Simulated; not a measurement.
Isolated molecules relaxed with PBE0-D4/def2-TZVP; ΔE leaves out vibrations. CCSD(T)/CBS is the MP2 limit (def2-TZVPP, def2-QZVPP) plus CCSD(T) − MP2 in def2-TZVPP, frozen cores. DFT in def2-TZVPP. def2 core potentials past Kr. For In, Se outer-core shells are correlated without core-valence functions, which leaves a few kJ/mol of doubt a bond. Scalar relativity is left out up to krypton. Each species was taken in one conformer, which may not be the lowest.

Reaction (redistribution): `[Cl][InH][SeH]` + `N[Si]1(O)CN1` → `O[Si]1([SeH])CN1` + `[NH2][InH][Cl]`

| species | r2SCAN-D4 energy (Eh) |
| --- | --- |
| `[Cl][InH][SeH]` | -3053.22005 |
| `N[Si]1(O)CN1` | -515.96228 |
| `O[Si]1([SeH])CN1` | -2862.15047 |
| `[NH2][InH][Cl]` | -706.99392 |

(1) Work out ΔE.

Largest T1 diagnostic among the species: 0.014.

Results:

(1) ΔE = (-2862.15047) + (-706.99392) − (-3053.22005) − (-515.96228) = 0.03794 Eh = +99.6 kJ/mol. CCSD(T)/CBS gives +97.2 kJ/mol.

From PBE to PBE0 (25 % exact exchange), in def2-TZVPP and without D4, ΔE moves by +7.8 kJ/mol. In def2-TZVPP, CCSD(T) changes the Hartree–Fock value by −23.5 kJ/mol (the triples alone add −3.9 kJ/mol) and MP2 changes it by −25.3 kJ/mol.

Wall times of runs on species here (5 to 11 atoms): PBE0-D4/def2-TZVPP single point (4 runs), 2.5 to 4.5 s each on 2 to 4 threads; PBE0-D4/def2-TZVP vibrational analysis (2 runs), 99 s to 2.1 min each on 2 threads. The processor was Arm Neoverse V1 (where recorded). Some hosts were shared, and the program was a development build.
